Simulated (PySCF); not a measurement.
3,4-difluoro-2H-oxete (C₃H₂F₂O), SMILES C1C(=C(O1)F)F. Atoms are numbered in the order given.

```xyz
8

F      0.9912     1.7423     0.0000
C      0.1575     0.7155     0.0000
C      0.2150    -0.6213     0.0000
F      1.0814    -1.5938     0.0000
O     -1.1311    -0.8875     0.0000
C     -1.3452     0.5744     0.0000
H     -1.8841     0.8760     0.9101
H     -1.8841     0.8760    -0.9101
```

Coordinates come from a B3LYP-D3(BJ)/def2-SVP optimisation.

Level of theory: PBE/def2-TZVP run with PySCF.

```
Quantity                                                                                                       Result
---------------------------------------------------------------------------------------------  ----------------------
total energy                                                                                       -390.09876 hartree
point group                                                                                                        Cs
highest occupied level                                                                                       -5.33 eV
lowest empty level                                                                                           -0.03 eV
orbital gap                                                                                                   5.30 eV
dipole moment                                                                                                  1.53 D
quadrupole, principal values (traceless, Buckingham form, about the centre of nuclear charge)   -6.40, 1.36, 5.04 D·Å
mean static polarisability                                                                       38.2 bohr³ (5.66 Å³)
polarisability, principal values                                                               28.7, 39.7, 46.1 bohr³
```
